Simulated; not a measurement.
`C#[C][Hf]([F])([F])[F]` + `CB(C)F` → `[CH3][Hf]([F])([F])[F]` + `C#CB(C)F` at 600 K and 1 bar (redistribution).

Gas-phase electronic energies from the program, PBE0-D4/def2-TZVP geometries. CCSD(T)/CBS adds triple-zeta CCSD(T) − MP2 to the extrapolated MP2 energy (def2 sets, frozen cores). Elements past krypton have def2 core potentials. For Hf outer-core shells are correlated without core-valence functions, which leaves a few kJ/mol of doubt a bond.

```csv
species,CCSD(T)/CBS energy (Eh),H − E (kJ/mol),S (J/(mol·K))
`C#[C][Hf]([F])([F])[F]`,-424.18412,124.7,462.3
`CB(C)F`,-204.38401,260.4,388.7
`[CH3][Hf]([F])([F])[F]`,-387.39130,166.5,453.3
`C#CB(C)F`,-241.16581,216.6,407.4
```

H − E and S are ideal-gas, rigid-rotor, harmonic terms from PBE0-D4/def2-TZVP, for one conformer and one mirror image of each species. 1 Eh = 2625.50 kJ/mol, R = 8.31446 J/(mol·K).

**Question.** By hand: ΔE, ΔH, ΔS and ΔG.

**Answer.** ΔE = (-387.39130) + (-241.16581) − (-424.18412) − (-204.38401) = 0.01102 Eh = 28.9 kJ/mol. Δ(H − E) = 166.5 + 216.6 − 124.7 − 260.4 = -2.0, so ΔH = 26.9 kJ/mol. ΔS = 453.3 + 407.4 − 462.3 − 388.7 = 9.7 J/(mol·K). ΔG = 26.9 − 600 × (9.7)/1000 = 21.1 kJ/mol.

**Question.** By hand: the equilibrium constant, and the temperature at which ΔG would vanish if ΔH and ΔS stayed fixed.

**Answer.** log₁₀ K = −ΔG/(RT ln 10) = -1.8. ΔG = 0 at ΔH/ΔS = 2773 K, far beyond where these terms or the molecules hold.

The number of gas molecules stays the same, so ΔS is small and ΔH decides. A doubt of 5 kJ/mol in ΔE shifts log₁₀ K by 0.4 here. Other conformers and mirror images would add mixing entropy, several J/(mol·K) or more a flexible species. Modes under 60 cm⁻¹, often nearly free rotors, make the harmonic entropy too high. These are equilibria of isolated gas molecules and say nothing of rates. Largest T1 diagnostic: 0.016 (customary marks: 0.02 for closed shells, 0.045 for open ones).

Wall-clock times of runs on species here (7 to 10 atoms): PBE0-D4/def2-TZVP relaxation (4 runs), 16 to 76 s each; PBE0-D4/def2-TZVP vibrational analysis (4 runs), 57 s to 1.7 min each. They ran on 2 to 4 threads of Arm Neoverse V1 or Arm Neoverse V2 (where recorded). Some hosts were shared, and the program was a development build.
